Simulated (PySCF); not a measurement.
**Relaxation of quartet FmH₄⁻**

All numbers come from PySCF, UPBE0, basis Fm Stuttgart RSC 1997 with ECP60, H def2-TZVP (scalar-relativistic core potentials, no spin–orbit coupling, density fitting). A (50,194) grid was used.

A hand-made square planar start, of D4h symmetry, held to at least that symmetry:

Coordinates in bohr (charge -1 multiplicity 4):
```
Fm    0.0000    0.0000    0.0000
H     3.7606    0.0000    0.0000
H     0.0000    3.7606    0.0000
H    -3.7606    0.0000    0.0000
H     0.0000   -3.7606    0.0000
```

**Question.** What does it relax to?

**Answer.** It ends at D4h with Fm–H 2.079 Å (×4); H–Fm–H 90.0° (×4), H–Fm–H 180.0° (×2). No frequency check is given, so it may be a saddle point. Other isomers or separated fragments may lie lower.

**Question.** How much energy is released, and in how many steps?

**Answer.** 10.6 kJ/mol in 3 steps.

Open d and f shells are described by one determinant, and the ground state may have another occupation or spin. The pruned grid is coarse for the open f shell: energies are uncertain by about 2 kJ/mol and soft modes are noisy. The basis has no diffuse functions, which an anion would want. Spin–orbit coupling, left out here, can matter for elements this heavy.

Of two timed runs behind this (inputs of 5 atoms), the shorter took 32 s of wall time and the longer 1.7 min, on 8 threads (processor not recorded).
